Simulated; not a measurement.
Results of a calculation; reference values are marked as such.
Numerical settings for neutral oganesson, [Rn] 5f14 6d10 7s2 7p6. Level of theory: Dirac Kohn-Sham, LDA (Slater exchange, Perdew-Wang correlation), spin-unpolarised, spherical densities, finite nucleus; Fermi nuclear charge, rms radius 6.14 fm (estimated from 0.836 A^(1/3) + 0.57 fm) (a radial shooting solver on a logarithmic mesh with Libxc functionals). The defaults (mesh step 0.008 in ln r, mesh end at 40 bohr or more with all orbitals vanishing there, Anderson mixing 0.5 over 9 steps, residual threshold near 1e-9 with the energy settled to 1e-9 hartree or 1e-11 of itself, here a cap of 82 iterations) give E = -54815.320 hartree and 7p3/2 at -5.703 eV in 14 iterations. Run on one thread of a shared host, so times are rough (Arm Neoverse V1): 0.22 s of CPU time, 0.22 s wall, 14 iterations on 2440 mesh points. Changes against that run (0 stands for a change within the tolerance of the run):

setting	iterations	converged	E (mhartree)	e(7p3/2) (meV)	CPU (s)
mesh step in ln r 0.2	4	no	diverged	-	0.01
mesh step in ln r 0.02	14	yes	+0.00884	0	0.1
mesh step in ln r 0.12	2	no	diverged	-	0.01
mesh end (bohr) 8	14	yes	+4.11	+174	0.2
mesh end (bohr) 2	13	level above zero	+3.36e+04	+1.61e+05	0.16
residual threshold 1e-05	10	yes	0	-0.463	0.18
residual threshold 0.01	8	yes	0	+0.641	0.16
mixing 0.05	21	yes	0	0	0.32
linear mixing, mixing 1	82	no	+1.5e+06	+5.71e+03	4.5
linear mixing, mixing 0.2	82	no	0	0	0.85
mixing history 3	16	yes	0	0	0.23
iteration cap 2	2	no	+5.69e+03	-3.97e+03	0.05

Settled on a wrong energy, with an occupied level pushed above zero by the early mesh end: mesh end (bohr) 2 (+33.6 hartree). Apart from these: settings that end as converged yet miss the energy by more than 1 mhartree: mesh end (bohr) 8 (+0.00411 hartree). A mesh that ends early acts as a hard wall.
